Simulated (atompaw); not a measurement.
**An all-electron radial function and its pseudo partner (Po)**

Columns: radius, all-electron u(r) and pseudo u(r) of the 5d shell (level -33.73 eV) of polonium in the configuration [Kr] 4d10 4f14 5s2 5p6 5d10 6s1.75 6p4.25; LDA (PW92), scalar-relativistic, PAW (atompaw) scheme, atompaw 4.2.0.5.

```
r (bohr)  all-electron  pseudo
   0.075        0.3370  0.0007
   0.150        0.1786  0.0053
   0.225       -0.3031  0.0174
   0.300       -0.5382  0.0398
   0.375       -0.4648  0.0744
   0.450       -0.2101  0.1219
   0.525        0.1040  0.1816
   0.600        0.4021  0.2519
   0.675        0.6479  0.3297
   0.750        0.8304  0.4116
   0.825        0.9518  0.4931
   0.900        1.0207  0.5700
   0.975        1.0474  0.6383
   1.050        1.0423  0.6942
   1.125        1.0141  0.7351
   1.200        0.9700  0.7595
   1.275        0.9158  0.7668
   1.350        0.8559  0.7578
   1.425        0.7934  0.7343
   1.500        0.7305  0.6988
   1.575        0.6691  0.6546
   1.650        0.6102  0.6050
   1.725        0.5544  0.5533
   1.800        0.5022  0.5022
   1.875        0.4538  0.4538
   1.950        0.4091  0.4091
```

**Question.** How many radial nodes do the two functions have?

**Answer.** The all-electron 5d function has n − l − 1 = 2; the pseudo-wave has 0, since the states of the same l below it are removed with the core.

**Question.** Is the pseudo-wave norm-conserving?

**Answer.** No, it belongs to a PAW set: the norm inside the radius is not constrained, and the difference is carried by the augmentation charge.

Run time: the atompaw run behind this took 7.7 s of wall time on one thread (processor not recorded).
